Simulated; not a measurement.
Valence configurations of the hassium ion Hs+ (all share [Rn]). Calculated with a radial shooting solver on a logarithmic mesh with Libxc functionals: Dirac Kohn-Sham, PBE, spin-unpolarised, spherical densities, point nucleus; open shells fill j = l - 1/2 first. Energies are relative to 5f14 6d5 7s2; eigenvalues in eV.

valence	E (eV)	e(5f5/2)	e(5f7/2)	e(6d3/2)	e(6d5/2)	e(7p1/2)
5f14 6d5 7s2	0.000	-53.753	-49.270	-14.922	-12.839	-
5f14 6d4.5 7s2 7p0.5	1.896	-55.165	-50.681	-15.928	-13.779	-9.770
5f14 6d6 7s1	2.844	-52.186	-47.706	-13.916	-11.917	-
5f14 6d4 7s2 7p1	4.010	-56.598	-52.111	-16.937	-	-10.271
5f14 6d7	5.984	-50.743	-46.264	-12.988	-11.070	-
5f14 6d5 7s1 7p1	6.327	-54.908	-50.425	-15.866	-13.737	-9.836
5f14 6d4.5 7s1 7p1.5	8.385	-56.305	-51.819	-16.849	-14.655	-10.324
5f14 6d4 7s1 7p2	10.660	-57.720	-53.232	-17.834	-	-10.806
5f13.5 6d5 7s2 7p0.5	20.960	-58.304	-53.753	-16.665	-14.397	-9.908
5f12 6d6 7s2 7p1	88.653	-69.269	-64.517	-19.914	-17.231	-10.790

NIST lists [Rn] 5f14 6d5 7s2 as the ground configuration; this level of theory agrees among the configurations tried. The energies are those of spherical spin-averaged densities, not of single terms.

Run times: 10 timed runs behind this took 0.25 to 0.27 s of wall time each (median 0.26 s), on one thread (processor not recorded).
